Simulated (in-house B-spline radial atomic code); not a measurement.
Successive ionisation energies of lawrencium; each step leads to the configuration of the next row (after the last: [Rn] 5f5/2(6)). Dirac energy differences include first-order Breit, QED and recoil terms. NIST's values go from ground level to ground level; the uncertainty of those that are theory runs from under 0.1 % in few-electron ions to several per cent in heavy many-electron ones. Computed with an all-electron radial atomic-structure program (B-spline basis): Dirac-Hartree-Fock, jj configuration that fills j = l - 1/2 first, finite nuclei.

A number in brackets counts the electrons of a j subshell.

```
  ion           configuration  ionisation energy (eV)  tabulated value (eV)    tabulated kind  computed minus tabulated (eV)  highest orbital  largest mean radius (bohr)
   Lr  [Rn] 5f14 7s2 7p1/2(1)                    4.38                  4.96          measured                          -0.58            7p1/2                      4.6344
  Lr+           [Rn] 5f14 7s2                   13.09                 14.54  tabulated theory                          -1.45            7s1/2                      3.3248
 Lr2+           [Rn] 5f14 7s1                   20.58                  21.8  tabulated theory                          -1.22            7s1/2                      3.1129
 Lr3+               [Rn] 5f14                   41.62                  43.6    semi-empirical                          -1.98            5f7/2                       1.556
 Lr4+  [Rn] 5f5/2(6) 5f7/2(7)                   59.85                    56  tabulated theory                           3.85            5f7/2                      1.5075
 Lr5+  [Rn] 5f5/2(6) 5f7/2(6)                   79.19                    80  tabulated theory                          -0.81            5f7/2                      1.4641
 Lr6+  [Rn] 5f5/2(6) 5f7/2(5)                   99.53                    96  tabulated theory                           3.53            5f7/2                      1.4248
 Lr7+  [Rn] 5f5/2(6) 5f7/2(4)                  120.78                   121  tabulated theory                          -0.22            6p3/2                      1.3891
 Lr8+  [Rn] 5f5/2(6) 5f7/2(3)                  142.89                   143  tabulated theory                          -0.11            6p3/2                      1.3565
 Lr9+  [Rn] 5f5/2(6) 5f7/2(2)                  165.79                   165  tabulated theory                           0.79            6p3/2                      1.3264
Lr10+  [Rn] 5f5/2(6) 5f7/2(1)                  189.45                   197  tabulated theory                          -7.55            6p3/2                      1.2985
```

Question: Where is the largest jump?

Answer: From Lr to Lr+, by a factor of 2.99 (4.3829 to 13.086 eV); the highest orbital goes from 7p1/2 to 7s1/2.

Run times: 12 timed runs behind this took 1.3 to 2.4 s of wall time each (median 1.8 s), on one thread (processor not recorded).
